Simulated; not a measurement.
Starting geometry of a relaxation: [tetrachloroaluminate]− (intended: SMILES [Cl][Al-]([Cl])([Cl])[Cl]), every atom displaced at random, sigma 0.20 A.

```xyz
5

Cl    -1.8828    -0.5042    -1.1623
Al     0.1130     0.0105    -0.0315
Cl    -0.1476     1.7702     0.7026
Cl     1.9164    -0.3290    -1.2666
Cl     0.0010    -0.9476     1.7578
```
Charge -1, spin multiplicity 1.

The numbers are results of PBE0/def2-TZVPD, restricted, not measurements.

After 4 energy evaluations the energy has fallen by 107.8 kJ/mol and the intended bonds are there. The end point (Td): minimum.

Final geometry:
```xyz
5

Cl    -1.7428    -0.5169    -1.1613
Al     0.0000     0.0000     0.0000
Cl    -0.1074     2.0768     0.5728
Cl     1.7746    -0.3293    -1.1814
Cl     0.0756    -1.2307     1.7699
```

Bonds are judged by distance (1.2 times the sum of covalent radii, 1.32 for bridging hydrogen, 1.5 where pieces are held stiffly; atoms across a flat four-ring of two O, N, S or halogen bridges, and doubly bridged s-block atoms, are not joined).
